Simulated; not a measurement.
`O=C=[N][Hf]([OH])([OH])[F]` + `CC[N](C)[GaH][Cl]` → `CC[N](C)[Hf]([OH])([OH])[F]` + `O=C=[N][GaH][Cl]`  (redistribution)

Computed with an electronic-structure code on PBE0-D4/def2-TZVP structures; ΔE is electronic, products minus reactants. CCSD(T)/CBS is the MP2 limit (def2-TZVPP, def2-QZVPP) plus CCSD(T) − MP2 in def2-TZVPP, frozen cores. Functionals use def2-TZVPP. B3LYP here is the variant with VWN-RPA as its local correlation; programs differ in this. Elements past krypton have def2 core potentials. For Ga, Hf outer-core shells are correlated without core-valence functions, which leaves a few kJ/mol of doubt a bond. Scalar relativity is left out up to krypton. Each species was taken in one conformer, which may not be the lowest.

`O=C=[N][Hf]([OH])([OH])[F]`:

```xyz
9

O    -0.427    1.167    3.568
C    -0.247    0.903    2.446
N    -0.061    0.632    1.293
Hf    0.227    0.109   -0.668
O     1.334   -1.443   -0.748
O    -1.467   -0.185   -1.496
F     1.113    1.544   -1.571
H     1.784   -2.271   -0.873
H    -2.257   -0.456   -1.951
```

`CC[N](C)[GaH][Cl]`:

Z-matrix (Å, degrees):
```
C
C 1 1.521
H 1 1.093 2 110.7
H 1 1.093 2 110.4 3 -119.9
H 1 1.092 2 111.8 3 120.5
N 2 1.448 1 114.4 3 -59.1
H 2 1.095 1 108.9 3 62.7
H 2 1.101 1 109.2 3 178.3
Ga 6 1.807 2 121.0 1 111.5
C 6 1.442 2 115.1 1 -68.7
Cl 9 2.151 6 114.9 2 -179.8
H 9 1.548 6 124.5 2 0.7
H 10 1.091 6 110.3 2 -174.6
H 10 1.099 6 110.8 2 -55.0
H 10 1.097 6 112.5 2 65.4
```

`CC[N](C)[Hf]([OH])([OH])[F]`:

```xyz
18

C    -1.474   -1.575    0.730
C    -0.648   -1.160   -0.479
N     0.409   -0.216   -0.183
C     1.501   -0.766    0.590
Hf    0.561    1.729   -0.730
O    -0.902    2.067   -1.943
O     0.513    2.873    0.830
F     2.294    1.955   -1.552
H    -1.943   -0.703    1.193
H    -0.865   -2.074    1.487
H    -2.263   -2.270    0.433
H    -0.214   -2.059   -0.946
H    -1.309   -0.713   -1.227
H     2.312   -0.035    0.695
H     1.204   -1.058    1.606
H     1.935   -1.648    0.099
H    -1.566    2.601   -2.367
H     0.454    3.049    1.763
```

`O=C=[N][GaH][Cl]`:

```xyz
6

O     1.699    0.316    2.198
C     1.247    0.131    1.142
N     0.850   -0.071    0.024
Ga   -0.674   -0.147   -0.975
Cl   -2.479    0.242    0.091
H    -0.642   -0.471   -2.480
```

```csv
level,ΔE (kJ/mol),difference from CCSD(T)/CBS
PBE-D4,45.8,-3.0
r2SCAN-D4,46.2,-2.6
PBE0-D4,45.4,-3.4
B3LYP-D4,47.9,-0.9
ωB97M-V,45.5,-3.3
B2PLYP,46.6,-2.2
PBE,45.7,-3.1
B3LYP,47.4,-1.4
HF/def2-TZVPP,46.8,-2.0
MP2/def2-TZVPP,43.9,-4.9
SCS-MP2/def2-TZVPP,43.6,-5.2
CCSD/def2-TZVPP,44.4,-4.4
MP2/def2-QZVPP,46.8,-2.0
SCS-MP2/def2-QZVPP,46.2,-2.6
MP2/CBS(def2),48.7,-0.1
CCSD/CBS(def2),49.3,0.5
CCSD(T)/CBS,48.8,0
```

Largest T1 diagnostic among the species: 0.017.

CCSD(T)/CBS has its own doubt, a few kJ/mol and more with outer-core shells, so smaller differences from it don't rank the levels.

Wall times of runs on species here (6 to 18 atoms): PBE-D4/def2-TZVPP single point (4 runs), 2.7 to 13 s each on 2 to 4 threads, plus one NVIDIA H100 GPU for 2 of the runs; PBE0-D4/def2-TZVPP single point (4 runs), 2.6 to 11 s each on 2 to 4 threads, plus one NVIDIA H100 GPU for 2 of the runs; B3LYP-D4/def2-TZVPP single point (4 runs), 4.3 to 14 s each on 2 to 4 threads, plus one NVIDIA H100 GPU for 2 of the runs; MP2/def2-QZVPP single point (4 runs), 3.9 to 18 s each on 2 to 4 threads, plus one NVIDIA H100 GPU for 3 of the runs; CCSD(T)/def2-TZVPP single point (4 runs), 5.5 to 94 s each on 2 to 4 threads, plus one NVIDIA H100 GPU for 3 of the runs; PBE0-D4/def2-TZVP vibrational analysis, 1.8 min on 2 threads. The processor was AMD EPYC 7R13 (where recorded). Some hosts and some GPUs were shared, so the times are rough. The program was a development build.
